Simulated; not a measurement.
Reactions of `C[SiH2]C[SiH2]F`.

Computed with an electronic-structure code on PBE0-D4/def2-TZVP structures; ΔE is electronic, products minus reactants. CCSD(T)/CBS is the MP2 limit (def2-TZVPP, def2-QZVPP) plus CCSD(T) − MP2 in def2-TZVPP, frozen cores. This one scheme is used for every species. Each species was taken in one conformer, which may not be the lowest.

Problem. Order these by ΔE at CCSD(T)/CBS, lowest first. (An estimate is asked.)
A. `C[SiH2]C[SiH2]F` + `O=CO` → `O=CO[SiH2]F` + `C[SiH2]C`
B. `C[SiH2]C[SiH2]F` + `N[SiH2]O[SiH3]` → `C[SiH2]O[SiH2]N` + `F[SiH2]C[SiH3]`
C. `C[SiH2]C[SiH2]F` + H–F → `C[SiH2]CF` + `F[SiH3]`
D. `C[SiH2]C[SiH2]F` + `[NH2][AlH2]` → `F[SiH2][NH][AlH2]` + `C[SiH2]C`
E. `C[SiH2]C[SiH2]F` + `CC[SiH3]` → `CC[SiH2][SiH2]F` + `C[SiH2]C`
F. `C[SiH2]C[SiH2]F` + NH₃ → `NC[SiH2]F` + `C[SiH3]`

Solution. A (-19.3 kcal/mol), D (-15.5 kcal/mol), B (-1.2 kcal/mol), E (+5.5 kcal/mol), F (+25.5 kcal/mol), C (+32.1 kcal/mol).

Largest T1 diagnostic: 0.016, for `O=CO`.

Wall-clock times of runs on species here: PBE0-D4/def2-TZVP vibrational analysis (13 runs), 1.2 s to 3.1 min each. They ran on 2 to 4 threads of various AMD EPYC and Arm Neoverse processors (where recorded). Some shared hosts; development build.
